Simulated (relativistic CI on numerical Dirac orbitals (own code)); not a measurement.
Method of calculation: Dirac-Coulomb-Breit CI, separate exchange-only KLI orbitals for each configuration, model QED (radiative potential, 1s self-energy scaled to tabulated hydrogen-like ionisation energies), unscaled Slater integrals (own radial code, finite nucleus).

The strongest absorption lines from the ground level of an ion, among the configurations computed and to levels below about 8550 eV (vacuum wavelength in nm, gf): 0.14588 (0.036), 0.14764 (0.031), 0.16694 (0.073), 0.17103 (0.071), 0.22813 (0.21), 0.24401 (0.27), 1.1527 (0.75), 5.8424 (0.066).

Problem. Which ion is it?
A. Pb⁷¹⁺
B. Ra⁷⁹⁺
C. Ra⁷⁷⁺
D. Ra⁷⁵⁺

Solution. C. Ra⁷⁷⁺ has 11 electrons and the ground level 3s ²S1/2; the strongest line goes to 3p ²P°3/2. The pattern of lines fixes the number of electrons, and along that sequence the line energies rise steadily with the charge (about as its square where n changes within one kind of shell, about linearly where n is kept but much faster in heavy ions where fine structure, which grows about as Z⁴, sets the gap, and irregularly where shells cross), which fixes Z. Configurations outside the model, such as inner-shell arrays, can give stronger lines. At this charge energies of transitions that change n are usually good to better than 1 %, and those within a shell (Δn = 0) to a few per cent.

Run time: the calculation behind this took 0.93 s on one thread (processor not recorded).
